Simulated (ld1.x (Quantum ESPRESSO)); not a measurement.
**Kr (Z = 36): what ld1.x (Quantum ESPRESSO) 7.5 does with a changed input**

Command:

```bash
ld1.x < Kr.in > Kr.out
```

Input:

```
&input
   title='Kr', zed=36., rel=1, dft='PZ', iswitch=3,
   config='[Ar] 3d10 4s2 4p4.5 4d-2',
   nld=3, rlderiv=1.40, eminld=-5.0, emaxld=5.0, deld=0.02
 /
 &inputp
   pseudotype=2, zval=30.0, tm=.true., lloc=2,
   nlcc=.true., new_core_ps=.true., rcore=0.50,
   file_pseudopw='Kr.UPF', file_wfcaegen='ae.wfc', file_wfcncgen='nc.wfc', file_beta='beta', file_chi='chi'
 /
3
4S  1  0   2.00   0.00  1.05  1.05  0.0
4P  2  1   4.50   0.00  1.30  1.30  0.0
4D  3  2  -2.00   0.20  1.00  1.00  0.0
 &test
   configts(1)='4s2 4p4.5'
 /
```

This is an input that runs to its end, with one change: valence charge typed as zval=30.0. The unchanged file is no sound one. Note: ghost state, extra bound levels that the all-electron valence spectrum of the same l lacks: p at -1111.7 eV. A true bound ghost makes a file unfit for plane-wave use.

Task: How does the run end?

Result: The program refuses the input: "ld1_readin: supplied ( 30.00) and calculated (  8.00) valence charge do not match".

```
Program LD1 v.7.5

 %%%%%%%%%%%%%%%%%%%%%%%%%%%%%%%%%%%%%%%%%%%%%%%%%%%%%%%%%%%%%%%%%%%%%%%%%%%%%%
     Error in routine ld1_readin (1):
     supplied ( 30.00) and calculated (  8.00) valence charge do not match
 %%%%%%%%%%%%%%%%%%%%%%%%%%%%%%%%%%%%%%%%%%%%%%%%%%%%%%%%%%%%%%%%%%%%%%%%%%%%%%

     stopping ...
```
